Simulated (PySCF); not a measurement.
# Which setting was changed?

PySCF (NMR shieldings with GIAOs, density fitting), isolated neutral molecules in closed-shell states, PBE0-D3(BJ)/def2-SVP geometries kept fixed through all settings. All basis functions are spherical. Starting from PBE0/6-31G*, one thing was changed at a time: the basis to pcSseg-1, the basis to 6-31G, the basis to def2-SVP, the basis to pcSseg-0.

Changes against PBE0/6-31G* in 7 molecules:

```csv
molecule,changed to,mean 13C shielding (ppm),mean 1H shielding (ppm),HOMO energy (eV)
CC1=CC=C[SiH2]1,pcSseg-1,-20.5,-0.80,-0.27
CC1=CC=C[SiH2]1,6-31G,+3.2,+0.45,0.00
CC1=CC=C[SiH2]1,def2-SVP,-4.5,-0.58,-0.22
CC1=CC=C[SiH2]1,pcSseg-0,-14.4,+0.64,-0.34
CCB(C)P,pcSseg-1,-10.5,-0.63,-0.18
CCB(C)P,6-31G,+4.2,+0.55,+0.03
CCB(C)P,def2-SVP,+0.1,-0.49,-0.07
CCB(C)P,pcSseg-0,-3.2,+0.87,-0.19
C#CC[SiH]1CC1,pcSseg-1,-13.1,-0.68,-0.26
C#CC[SiH]1CC1,6-31G,+4.4,+0.62,-0.15
C#CC[SiH]1CC1,def2-SVP,-1.2,-0.45,-0.18
C#CC[SiH]1CC1,pcSseg-0,-5.2,+0.86,-0.55
C#C/C=C/[SiH2]C,pcSseg-1,-18.9,-0.75,-0.31
C#C/C=C/[SiH2]C,6-31G,+3.4,+0.61,-0.03
C#C/C=C/[SiH2]C,def2-SVP,-3.9,-0.57,-0.23
C#C/C=C/[SiH2]C,pcSseg-0,-13.1,+0.78,-0.38
C#CC[C@@H]1C[SiH2]1,pcSseg-1,-13.9,-0.62,-0.23
C#CC[C@@H]1C[SiH2]1,6-31G,+3.5,+0.64,-0.13
C#CC[C@@H]1C[SiH2]1,def2-SVP,-1.4,-0.41,-0.16
C#CC[C@@H]1C[SiH2]1,pcSseg-0,-6.7,+0.86,-0.47
C=C[Si@H]1C=CC1,pcSseg-1,-21.6,-0.78,-0.26
C=C[Si@H]1C=CC1,6-31G,+3.6,+0.42,-0.01
C=C[Si@H]1C=CC1,def2-SVP,-4.3,-0.57,-0.21
C=C[Si@H]1C=CC1,pcSseg-0,-15.4,+0.67,-0.37
C#CC(=C)[SiH2]C,pcSseg-1,-18.8,-0.75,-0.32
C#CC(=C)[SiH2]C,6-31G,+3.4,+0.56,-0.05
C#CC(=C)[SiH2]C,def2-SVP,-3.5,-0.57,-0.24
C#CC(=C)[SiH2]C,pcSseg-0,-12.5,+0.71,-0.37
```

For `C[SiH]1C=CC=C1` the PBE0/6-31G* run gave mean 13C shielding 88.4 ppm, mean 1H shielding 28.00 ppm, HOMO energy -6.37 eV. The changed runs lost their labels:

```json
{"run": "A", "mean 13C shielding (ppm)": "91.8", "mean 1H shielding (ppm)": "28.47", "HOMO energy (eV)": "-6.41"}
{"run": "B", "mean 13C shielding (ppm)": "67.8", "mean 1H shielding (ppm)": "27.19", "HOMO energy (eV)": "-6.69"}
{"run": "C", "mean 13C shielding (ppm)": "83.7", "mean 1H shielding (ppm)": "27.37", "HOMO energy (eV)": "-6.62"}
{"run": "D", "mean 13C shielding (ppm)": "74.0", "mean 1H shielding (ppm)": "28.71", "HOMO energy (eV)": "-6.78"}
```

Problem. Which run belongs to which change?

Solution. A: 6-31G; B: pcSseg-1; C: def2-SVP; D: pcSseg-0.

```
run  change of mean 13C shielding (ppm), here / mean of the others  change of mean 1H shielding (ppm), here / mean of the others  change of HOMO energy (eV), here / mean of the others  next best match
  A                                                    +3.4 / +3.7                                                 +0.47 / +0.55                                          -0.04 / -0.05         pcSseg-0
  B                                                  -20.6 / -16.8                                                 -0.81 / -0.72                                          -0.32 / -0.26         def2-SVP
  C                                                    -4.7 / -2.7                                                 -0.63 / -0.52                                          -0.25 / -0.19         pcSseg-1
  D                                                  -14.4 / -10.1                                                 +0.71 / +0.77                                          -0.41 / -0.38            6-31G
```

Each run is given to the change whose mean effect on the other molecules lies nearest, every quantity measured in units of its scatter between molecules.

Problem. Would one quantity have been enough? Give each run to the change with the nearest mean effect on that quantity alone.

Solution. mean 13C shielding: 3 of 4 runs rightly; mean 1H shielding: 3 of 4 runs rightly; HOMO energy: 3 of 4 runs rightly.

Only sets that this rule tells apart clearly are shown.

Wall times with 14 to 15 atoms in the input: PBE0/pcSseg-0 NMR shielding (8 runs), 5.4 to 8.9 s each; PBE0/6-31G NMR shielding (8 runs), 6.3 to 11 s each; PBE0/6-31G* NMR shielding (8 runs), 8.6 to 15 s each; PBE0/def2-SVP NMR shielding (8 runs), 10 to 17 s each; PBE0/pcSseg-1 NMR shielding (8 runs), 12 to 20 s each. They ran on one thread of Arm Neoverse N1 or Arm Neoverse V1. The times give a sense of scale, and aren't a controlled comparison. The hosts were shared with other jobs, which can slow a run.
